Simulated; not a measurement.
Question: Pa XV, configuration [Xe] 4f14 5d(3/2: 4, 5/2: 5). Method: Dirac Kohn-Sham, PBE, spin-unpolarised, spherical densities, finite nucleus; Fermi nuclear charge, rms radius 5.6995 fm; computed with a radial shooting solver on a logarithmic mesh with Libxc functionals. Some entries of the table are withheld. Estimate them.

orbital,occ.,eigenvalue (hartree),r(max) (bohr)
1s1/2,2,-4147.707,0.008290
2s1/2,2,-778.4598,0.04938
2p1/2,2,-751.4113,0.03532
2p3/2,4,-618.1849,0.04412
3s1/2,2,-202.1243,0.1393
3p1/2,2,(1),(2)
3p3/2,4,(3),(4)
3d3/2,4,-138.9875,0.1128
3d5/2,6,-132.7379,0.1174
4s1/2,2,-57.38960,0.3102
4p1/2,2,(5),(6)
4p3/2,4,(7),(8)
4d3/2,4,-34.75669,0.3281
4d5/2,6,-33.28669,0.3379
4f5/2,6,(9),(10)
4f7/2,8,(11),(12)
5s1/2,2,-18.95464,0.6445
5p1/2,2,-16.75821,0.6629
5p3/2,4,-14.82767,0.7317
5d3/2,4,-11.52105,0.7859
5d5/2,5,-11.21275,0.8069

Answer: 
(1) 3p1/2 eigenvalue (hartree): -189.6694
(2) 3p1/2 r(max) (bohr): 0.1290
(3) 3p3/2 eigenvalue (hartree): -159.0578
(4) 3p3/2 r(max) (bohr): 0.1465
(5) 4p1/2 eigenvalue (hartree): -51.76432
(6) 4p1/2 r(max) (bohr): 0.3061
(7) 4p3/2 eigenvalue (hartree): -43.81240
(8) 4p3/2 r(max) (bohr): 0.3401
(9) 4f5/2 eigenvalue (hartree): -21.40127
(10) 4f5/2 r(max) (bohr): 0.2882
(11) 4f7/2 eigenvalue (hartree): -21.02078
(12) 4f7/2 r(max) (bohr): 0.2925

Run time: the run behind this took 0.16 s (wall time) on one thread (processor not recorded).
